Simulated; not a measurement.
Input:
A basis named .json is the Basis Set Exchange file of that set.

Input:
```yaml
crystal:
  periodic: [false, false, false]
  atoms:
    - {symbol: Nb, position_ang: [0.00000000, 0.00000000, 0.00000000]}
basis:
  gaussian:
    orbitals: def2-TZVPPD.json
total_charge: 1
magnetization: {spin_polarized: true, initial_magnetization: 4}
correlation: {method: ccsd_t, electrons: outside_noble_gas}
scf: {lower_state_search: full}
```

Q: What final total energy does it print?

A: -56.14920 Eh (CCSD(T)/def2-TZVPPD). The basis has 56 functions.
